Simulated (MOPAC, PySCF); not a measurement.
Ligands exchanged one at a time, Sn C2H5-H. All species are isolated molecules in the gas phase. One relaxed conformer stands for each flexible species; it need not be the lowest. Strings in code marks are SMILES.

Quantity: redistribution energy (mixed species minus the weighted end members), in kJ/mol. Semi-empirical values (MOPAC) are differences of heats of formation.

Level 1: ωB97X-D3(BJ)/def2-TZVP // B3LYP-D3(BJ)/def2-SVP (PySCF)
Level 2: B3LYP/LANL2DZ // B3LYP-D3(BJ)/def2-SVP (PySCF)
Level 3: PBE/6-31G* (LANL2DZ on Sn) // B3LYP-D3(BJ)/def2-SVP (PySCF)
Level 4: AM1 // B3LYP-D3(BJ)/def2-SVP (MOPAC)

```json
[
 {"species": "3 of 4 C2H5 replaced by H: `C[CH2][SnH3]`", "level 2": "0.25", "level 3": "-1.04", "level 4": "2.39"},
 {"species": "1 of 4 C2H5 replaced by H: `[CH2](C)[SnH]([CH2]C)[CH2]C`", "level 2": "0.95", "level 3": "-0.21", "level 4": "1.65"},
 {"species": "2 of 4 C2H5 replaced by H: `[SnH2]([CH2]C)[CH2]C` (C–C–Sn–C torsion -180°, C–Sn–C–C torsion -178°)", "level 2": "0.63", "level 3": "-1.22", "level 4": "3.78"}
]
```

Q: What does level 1 give for each?

A: 
- 3 of 4 C2H5 replaced by H: `C[CH2][SnH3]`: 1.70
- 1 of 4 C2H5 replaced by H: `[CH2](C)[SnH]([CH2]C)[CH2]C`: 1.41
- 2 of 4 C2H5 replaced by H: `[SnH2]([CH2]C)[CH2]C` (C–C–Sn–C torsion -180°, C–Sn–C–C torsion -178°): 3.50
